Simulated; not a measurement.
Reactions of `CCCCCC1CCCC1`.

Isolated molecules relaxed with PBE0-D4/def2-TZVP; ΔE leaves out vibrations. CCSD(T)/CBS adds triple-zeta CCSD(T) − MP2 to the extrapolated MP2 energy (def2 sets, frozen cores). This one scheme is used for every species. DFT in def2-TZVPP. Each species was taken in one conformer, which may not be the lowest.

| reaction | r2SCAN-D4 (kJ/mol) | B2PLYP (kJ/mol) |
| --- | --- | --- |
| `CCCCCC1CCCC1` + H₂S → `CCCCS` + `CC1CCCC1` | -1 | -4 |
| `CCCCCC1CCCC1` + HCl → `CCCCCCl` + `C1CCCC1` | 12 | 7 |
| `CCCCCC1CCCC1` + CH₄ → `CC1CCCC1` + `CCCCC` | 5 | 0 |
| `CCCCCC1CCCC1` + CH₃OH → `CCCCOC` + `CC1CCCC1` | 14 | 11 |

Problem. Give the CCSD(T)/CBS values in the same order. (Estimate.)

Solution. The program gave: 5, 20, 7, 24 kJ/mol.

Largest T1 diagnostic: 0.009, for H₂S.

Wall-clock times of runs on species here: PBE0-D4/def2-TZVP vibrational analysis (6 runs), 1.5 s to 4.7 min each. They ran on 2 to 4 threads of Arm Neoverse V1 (where recorded). Some shared hosts; development build.
